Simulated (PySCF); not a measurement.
Caution: the restricted solution is unstable towards spin-unrestricted or complex orbitals, so a lower solution exists and this singlet may not be the ground state.

```xyz
26

O     -0.7663     0.4507     3.2597
N     -0.3566     0.2054     2.1075
C     -1.2954     0.1954     1.0104
C     -2.2053     1.2545     0.9537
C     -3.1591     1.2766    -0.0626
C     -3.2146     0.2383    -0.9991
C     -2.3205    -0.8325    -0.9081
C     -1.3590    -0.8651     0.1029
N      0.9197    -0.1598     1.9338
O      1.6292    -0.3808     2.9353
C      1.5228    -0.1770     0.6220
C      2.3859    -1.2399     0.3422
C      3.0257    -1.2874    -0.8953
C      2.8199    -0.2703    -1.8341
C      1.9814     0.8050    -1.5260
C      1.3327     0.8630    -0.2916
H     -2.1525     2.0352     1.7129
H     -3.8669     2.1063    -0.1210
H     -3.9651     0.2572    -1.7923
H     -2.3764    -1.6568    -1.6223
H     -0.6684    -1.7041     0.1851
H      2.5450    -2.0034     1.1040
H      3.6931    -2.1204    -1.1266
H      3.3250    -0.3091    -2.8016
H      1.8375     1.6132    -2.2463
H      0.6884     1.7057    -0.0424
```

Charge 0, multiplicity 1.

Task: Give the Mulliken and meta-Löwdin atomic charges from PBE0-D3(BJ)/def2-SVP // B3LYP-D3(BJ)/def2-SVP run with PySCF 2.14.0.

Result: 
```json
[
 {"atom": "O1", "Mulliken (e)": "-0.31", "meta-Löwdin (e)": "-0.45"},
 {"atom": "N2", "Mulliken (e)": "0.09", "meta-Löwdin (e)": "0.30"},
 {"atom": "C3", "Mulliken (e)": "0.02", "meta-Löwdin (e)": "0.06"},
 {"atom": "C4", "Mulliken (e)": "0.02", "meta-Löwdin (e)": "-0.10"},
 {"atom": "C5", "Mulliken (e)": "-0.03", "meta-Löwdin (e)": "-0.10"},
 {"atom": "C6", "Mulliken (e)": "0.00", "meta-Löwdin (e)": "-0.10"},
 {"atom": "C7", "Mulliken (e)": "-0.03", "meta-Löwdin (e)": "-0.10"},
 {"atom": "C8", "Mulliken (e)": "0.06", "meta-Löwdin (e)": "-0.11"},
 {"atom": "N9", "Mulliken (e)": "0.09", "meta-Löwdin (e)": "0.30"},
 {"atom": "O10", "Mulliken (e)": "-0.31", "meta-Löwdin (e)": "-0.45"},
 {"atom": "C11", "Mulliken (e)": "0.02", "meta-Löwdin (e)": "0.06"},
 {"atom": "C12", "Mulliken (e)": "0.03", "meta-Löwdin (e)": "-0.10"},
 {"atom": "C13", "Mulliken (e)": "-0.03", "meta-Löwdin (e)": "-0.10"},
 {"atom": "C14", "Mulliken (e)": "0.00", "meta-Löwdin (e)": "-0.10"},
 {"atom": "C15", "Mulliken (e)": "-0.03", "meta-Löwdin (e)": "-0.10"},
 {"atom": "C16", "Mulliken (e)": "0.06", "meta-Löwdin (e)": "-0.11"},
 {"atom": "H17", "Mulliken (e)": "0.04", "meta-Löwdin (e)": "0.13"},
 {"atom": "H18", "Mulliken (e)": "0.04", "meta-Löwdin (e)": "0.12"},
 {"atom": "H19", "Mulliken (e)": "0.03", "meta-Löwdin (e)": "0.11"},
 {"atom": "H20", "Mulliken (e)": "0.03", "meta-Löwdin (e)": "0.12"},
 {"atom": "H21", "Mulliken (e)": "0.03", "meta-Löwdin (e)": "0.12"},
 {"atom": "H22", "Mulliken (e)": "0.04", "meta-Löwdin (e)": "0.13"},
 {"atom": "H23", "Mulliken (e)": "0.04", "meta-Löwdin (e)": "0.12"},
 {"atom": "H24", "Mulliken (e)": "0.03", "meta-Löwdin (e)": "0.11"},
 {"atom": "H25", "Mulliken (e)": "0.03", "meta-Löwdin (e)": "0.12"},
 {"atom": "H26", "Mulliken (e)": "0.03", "meta-Löwdin (e)": "0.12"}
]
```
